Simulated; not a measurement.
Kinetic energies: the exact non-interacting value of the Kohn-Sham orbitals and orbital-free approximations, in hartree. Species: As3+ [Ar] 3d10 4s2; Eu2+ [Xe] 4f7; Rn [Rn]. All-electron calculation, non-relativistic Kohn-Sham, exchange-only B88, spin-polarised, spherical densities, point nucleus. Program: a radial shooting solver on a logarithmic mesh with Libxc functionals. Every spin shell is full or empty, so the densities are truly spherical. Functionals are evaluated on that one density, not self-consistently.

| functional | As3+ | Eu2+ | Rn |
|---|---|---|---|
| exact | 2232.37 | 10423.4 | 21866.8 |
| Thomas-Fermi | 2096.1 | 9900.6 | 20884 |
| TF + vW | 3163.9 | 13913 | 28437 |
| TF + vW/9 | 2214.8 | 10346 | 21723 |
| TF + vW/5 | 2309.7 | 10703 | 22395 |
| LC94 | 2231.7 | 10422 | 21875 |
| APBEK | 2233.6 | 10426 | 21880 |
| revAPBEK | 2238.7 | 10443 | 21909 |
| Thakkar | 2220.9 | 10348 | 21695 |
| LKT | 2736.1 | 12245 | 25254 |
| PG1 | 2630.9 | 11847 | 24506 |
| Ernzerhof | 2222.9 | 10372 | 21767 |

Timing: 3 timed runs behind this needed 0.25 to 0.4 s of wall time each, on one thread (processor not recorded).
